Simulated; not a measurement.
Ru(AsH3)2(CO)3 (C₃H₆As₂O₃Ru). Charge 0, multiplicity 3. Geometry PBE0-D4/def2-SVP; atoms count from 1.

```xyz
15

Ru    0.096    0.344    0.087
As    1.014    2.102   -1.374
H     2.500    2.400   -1.388
H     0.551    3.540   -1.244
H     0.846    2.005   -2.878
As   -0.881   -1.821    2.043
H    -1.462   -2.532    3.282
H     0.312   -2.759    1.966
H    -1.712   -2.653    1.079
C     1.771   -0.628    0.246
O     2.750   -1.230    0.221
C    -0.664   -0.697   -1.266
O    -1.125   -1.327   -2.110
C    -1.508    1.343    0.578
O    -2.487    1.912    0.759
```

In the def2 sets Ru takes a core potential; there is no spin–orbit coupling. At PBE0-D4/def2-TZVP a singlet of charge 0 lies 1.52 eV below the triplet, each at its own geometry.

Estimate the Mulliken populations from the PBE0/def2-TZVP orbitals of the program.


```tsv
atom	charge (e)	spin (α − β)	d electrons
Ru1	0.10	1.29	6.79
As2	-0.04	0.06	–
H3	0.09	0.01	–
H4	0.09	0.01	–
H5	0.09	0.01	–
As6	-0.16	0.05	–
H7	0.06	0.10	–
H8	0.08	-0.01	–
H9	0.09	0.00	–
C10	-0.03	0.13	–
O11	-0.10	0.09	–
C12	-0.01	0.05	–
O13	-0.12	-0.01	–
C14	-0.02	0.13	–
O15	-0.10	0.08	–
```
Mulliken values depend strongly on the basis.

Where does the spin sit?

Summed by element: Ru 1.29, As 0.11, H 0.13, C 0.31, O 0.16, of 2 unpaired in all. Largest on single atoms: Ru1 1.29, C10 0.13, C14 0.13.

And the Mayer bond orders between heavy atoms (over 0.3)?

Ru1–As2 0.83 (2.46 Å); Ru1–C10 1.06 (1.94 Å); Ru1–C12 1.23 (1.87 Å); Ru1–C14 1.03 (1.95 Å); C10–O11 2.23 (1.15 Å); C12–O13 2.21 (1.15 Å); C14–O15 2.24 (1.15 Å).
